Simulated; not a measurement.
Ideal-gas functions of CHBOS2, SMILES `O=C1SB1S` at 298.15 K and 1 bar, from a frequency run at PBE0-D4/def2-TZVP.

Molar mass 103.96 g/mol, point group Cs (symmetry number 1), electronic degeneracy 1, moments of inertia 117.856, 220.864, 338.72 u Å². Harmonic wavenumbers (cm⁻¹, unscaled): 120, 207, 229, 325, 440, 485, 544, 781, 999, 1134, 2172, 2710.

Use S(trans) = R[1.5 ln M + 2.5 ln T − 1.1517]; rotational temperatures θ = 24.2544 K / I; S(rot) = R[ln(√π/σ · √(T³/θAθBθC)) + 1.5]; for each mode x = 1.438777 ν̃/T, S = R[x/(eˣ − 1) − ln(1 − e⁻ˣ)] and H = RT x/(eˣ − 1); 1 cm⁻¹ = 0.0119627 kJ/mol; R = 8.31446 J/(mol·K).

Question: By hand: the entropy, in J/(mol·K).

Answer: Translation 166.8. Rotation: θ = 0.2058, 0.1098, 0.0716 K, giving 115.0. Vibration, mode by mode: 12.97, 8.66, 7.89, 5.38, 3.46, 2.92, 2.33, 0.93, 0.39, 0.23, 0.00, 0.00, in all 45.2. Electronic 0.0. Sum 327.0 J/(mol·K).

Question: By hand: H − E and G − E in kJ/mol, counted from the electronic energy.

Answer: Zero-point energy ½ × 10146 × 0.0119627 = 60.7; thermal vibration 7.9; translation, rotation and pV give 4 RT = 9.9. H − E = 78.5 kJ/mol, and G − E = 78.5 − 298.15 × 327.0/1000 = -19.0 kJ/mol.

Vibration gives 14 % of the entropy, 13.0 J/(mol·K) of it from the mode under 150 cm⁻¹: soft modes count most, and the harmonic formula is weakest for them. The sum counts one conformer and one mirror image; others add a mixing term.

Wall times of runs on this molecule (6 atoms): PBE0-D4/def2-TZVP relaxation, 12 s; PBE0-D4/def2-TZVP vibrational analysis, 40 s. They ran on 2 threads of AMD EPYC 9B45. The hosts were shared with other jobs. The program was a development build.
